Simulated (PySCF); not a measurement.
C10H14I2O4Pd with the pieces (SMILES) CC(=O)C=C(C)[O-], II (charge 0, multiplicity 1), TPSSh-D3(BJ)/def2-SVP // r2SCAN-D4/def2-SVP in PySCF 2.14.0. The calculation was stopped at its time limit.

```python
import json, numpy as np
from pyscf import gto, dft
from fastk import lowrank_exchange
atoms = """
Pd     0.006617    -0.000794    -0.425134
C      3.431038     2.510211    -0.192561
C      2.615821     1.249928    -0.278371
O      1.363630     1.454947    -0.423995
C      3.250337    -0.001754    -0.191151
C      2.614740    -1.253100    -0.273343
C      3.428545    -2.513886    -0.182141
O      1.362243    -1.457649    -0.418314
H      3.176079     3.168926    -1.036144
H      4.509831     2.311819    -0.184552
H      3.151382     3.046505     0.728504
H      4.333267    -0.001950    -0.061522
H      4.507612    -2.316823    -0.175657
H      3.148827    -3.045460     0.741625
H      3.172199    -3.176163    -1.022437
C     -3.421344     2.513006    -0.299970
C     -2.604972     1.251994    -0.360124
O     -1.348589     1.456015    -0.466464
C     -3.242845     0.000850    -0.292162
C     -2.605944    -1.251043    -0.354154
C     -3.423303    -2.511124    -0.288029
O     -1.349783    -1.456575    -0.460409
H     -3.139815     3.171064    -1.135530
H     -3.169793     3.049420     0.629087
H     -4.500083     2.315637    -0.325217
H     -4.329289     0.001463    -0.196329
H     -3.173127    -3.042544     0.644241
H     -4.501824    -2.313088    -0.315453
H     -3.141328    -3.174030    -1.119571
I     -0.038390     0.004474     2.464331
I     -0.081938     0.009821     5.271050
"""
def scf(charge, spin, dm0=None):
    mol = gto.M(atom=atoms, basis='def2-svp', ecp={'I': 'def2-svp', 'Pd': 'def2-svp'}, charge=charge, spin=spin, verbose=4, max_memory=15120)
    mf = dft.KS(mol, xc='tpssh').density_fit(auxbasis="def2-universal-jkfit")
    mf.disp = 'd3bj'
    mf.grids.level = 3
    mf.conv_tol = 1e-8
    mf.max_cycle = 120
    mf.level_shift = 0.25
    mf.kernel(dm0)
    if not mf.converged:
        mf = mf.newton().run(mf.mo_coeff, mf.mo_occ).undo_soscf()
    return mf
mf = scf(0, 0)
lowrank_exchange(mf)  # same exchange matrices as the stock routine, built faster for response steps
e, occ = np.ravel(mf.mo_energy), np.ravel(mf.mo_occ)
ev = 27.211386245988
occupied, empty = np.sort(e[occ > 0]) * ev, np.sort(e[occ == 0]) * ev
print("highest occupied levels (eV):", np.round(occupied[-6:], 3))
print("lowest empty levels (eV):", np.round(empty[:6], 3))
res = dict(converged=bool(mf.converged), energy=mf.e_tot, dispersion=float(mf.get_dispersion()) if mf.do_disp() else 0.0, nlc=bool(mf.do_nlc()), nao=mf.mol.nao, cycles=mf.cycles,
           occupied=occupied[-8:].tolist(), empty=empty[:8].tolist(), dipole=mf.dip_moment().tolist(), s2=float(mf.spin_square()[0]),
           mulliken=mf.mulliken_pop(verbose=3)[1].tolist(), meta_lowdin=mf.mulliken_meta(verbose=3)[1].tolist())
mf.grids = dft.gen_grid.Grids(mf.mol).set(level=2).build()  # coarser grid for the response steps
res["stable_to_uks"] = bool(mf.stability(internal=False, external=True, return_status=True)[3])
for singlet, n in ((True, 6), (False, 3)):
    td = mf.TDA(); td.singlet = singlet; td.nstates = n; td.conv_tol = 1e-4; td.kernel(); td.analyze(verbose=3)
    res["singlets" if singlet else "triplets"] = dict(e=(td.e * ev).tolist(), converged=np.ravel(td.converged).tolist(), f=td.oscillator_strength().tolist() if singlet else None)
dm = mf.make_rdm1()
res["vertical"] = []
for charge, spin in [(1, 1), (-1, 1)]:
    ion = scf(charge, spin, np.array([dm / 2, dm / 2]) if dm.ndim == 2 else dm.sum(0))
    res["vertical"].append(dict(charge=charge, spin=spin, energy=ion.e_tot, converged=bool(ion.converged), s2=float(ion.spin_square()[0]), homo=float(np.ravel(ion.mo_energy)[np.ravel(ion.mo_occ) > 0].max() * ev)))
json.dump(res, open("result.json", "w"))
```

The last lines of the output:

```
charge of    2C =      0.15049
charge of    3O =     -0.33803
charge of    4C =     -0.15148
charge of    5C =      0.15048
charge of    6C =      0.03151
charge of    7O =     -0.33817
charge of    8H =      0.06048
charge of    9H =      0.03500
charge of   10H =      0.07302
charge of   11H =      0.01318
charge of   12H =      0.03500
charge of   13H =      0.07303
charge of   14H =      0.06045
charge of   15C =      0.03148
charge of   16C =      0.15052
charge of   17O =     -0.33815
charge of   18C =     -0.15152
charge of   19C =      0.15050
charge of   20C =      0.03151
charge of   21O =     -0.33814
charge of   22H =      0.06047
charge of   23H =      0.07302
charge of   24H =      0.03500
charge of   25H =      0.01319
charge of   26H =      0.07302
charge of   27H =      0.03500
charge of   28H =      0.06045
charge of   29I =     -0.02950
charge of   30I =     -0.16787
 ** Mulliken atomic charges  **
charge of    0Pd =      1.51285
charge of    1C =     -0.28634
charge of    2C =      0.31086
charge of    3O =     -0.60976
charge of    4C =     -0.28058
charge of    5C =      0.31081
charge of    6C =     -0.28632
charge of    7O =     -0.60985
charge of    8H =      0.11768
charge of    9H =      0.10215
charge of   10H =      0.12306
charge of   11H =      0.10391
charge of   12H =      0.10214
charge of   13H =      0.12307
charge of   14H =      0.11768
charge of   15C =     -0.28633
charge of   16C =      0.31084
charge of   17O =     -0.60984
charge of   18C =     -0.28059
charge of   19C =      0.31079
charge of   20C =     -0.28635
charge of   21O =     -0.60983
charge of   22H =      0.11769
charge of   23H =      0.12306
charge of   24H =      0.10214
charge of   25H =      0.10391
charge of   26H =      0.12307
charge of   27H =      0.10215
charge of   28H =      0.11769
charge of   29I =     -0.03805
charge of   30I =     -0.15173
tot grids = 274616
rhf_real2complex: lowest eigs of H = [0.06978985 0.08622946 0.09627658]
<class 'pyscf.df.df_jk.DFRKS'> wavefunction is stable in the real -> complex stability analysis
rhf_external: lowest eigs of H = [0.0470118  0.04798619 0.06654327]
<class 'pyscf.df.df_jk.DFRKS'> wavefunction is stable in the RHF/RKS -> UHF/UKS stability analysis

******** <class 'pyscf.tdscf.rks.TDA'> for <class 'pyscf.df.df_jk.DFRKS'> ********
nstates = 6 singlet
deg_eia_thresh = 1.000e-03
wfnsym = None
conv_tol = 0.0001
eigh lindep = 1e-12
eigh level_shift = 0
eigh max_cycle = 100
```
